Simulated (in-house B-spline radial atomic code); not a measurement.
Radial electron density of No⁺, [Xe] 4f14 5d9 5f14 6s2 6p6 7s1 11f1. Method: Dirac-Hartree-Fock, average of configuration, Fermi nucleus of rms radius 5.89892 fm. Calculated with a B-spline radial code for spherical atoms.

Columns: r (bohr), 4πr²n(r) (electrons per bohr), bar.

```
0.000196    4.748 #
0.000263    7.298 ##
0.000353       11 ##
0.000474    16.29 ####
0.000637    23.79 #####
0.000855     34.1 #######
 0.00115    48.09 ###########
 0.00154    65.95 ##############
 0.00207    88.18 ###################
 0.00277    113.1 #########################
 0.00372    138.5 ##############################
   0.005    159.2 ###################################
 0.00671    169.1 #####################################
 0.00901      165 ####################################
  0.0121      152 #################################
  0.0162    145.8 ################################
  0.0218    162.1 ####################################
  0.0292    192.3 ##########################################
  0.0393    200.5 ############################################
  0.0527    174.7 ######################################
  0.0707    168.9 #####################################
  0.0949    199.1 ############################################
   0.127    179.5 #######################################
   0.171    133.3 #############################
    0.23      150 #################################
   0.308    125.3 ############################
   0.414    64.49 ##############
   0.555    54.59 ############
   0.746    44.95 ##########
       1    27.37 ######
    1.34     14.9 ###
     1.8    5.934 #
    2.42    1.688 
    3.25   0.5411 
    4.36   0.1681 
    5.85  0.02673 
    7.86 0.0007862 
    10.5 0.006782 
    14.2 0.0005114 
      19 0.009906 
    25.5 0.003525 
    34.3 0.0007245 
      46  0.01291 
    61.7  0.02957 
    82.8 0.007594 
     111 2.024e-05 
     149 4.019e-10 
     200 7.517e-17
```

On this grid the curve has 7 maxima, near 0.00671, 0.0393, 0.0949, 0.23, 10.5, 19, 61.7 bohr.

The 11f7/2 radial function P(r) = rR(r), positive near the nucleus, with its small component Q(r) (sign convention: Q ≈ (P' + κP/r)/2c):

```csv
r (bohr),P,Q
0.0393,0.0003428,-2.859e-05
0.0707,0.001743,-0.0001374
0.127,0.005492,-0.0004071
0.23,0.007199,-0.0005557
0.414,-0.00395,-0.0001007
0.746,-0.01392,0.0002776
1.34,-0.002783,0.0001212
2.42,0.02663,-5.249e-05
4.36,0.07603,-0.000205
7.86,0.00419,-0.0001632
14.2,-0.0228,0.0001573
25.5,-0.05918,-6.798e-05
46,0.1138,-8.476e-05
82.8,-0.08723,3.991e-05
```

The calculation behind this took 9.4 s of wall time on one thread (processor not recorded).
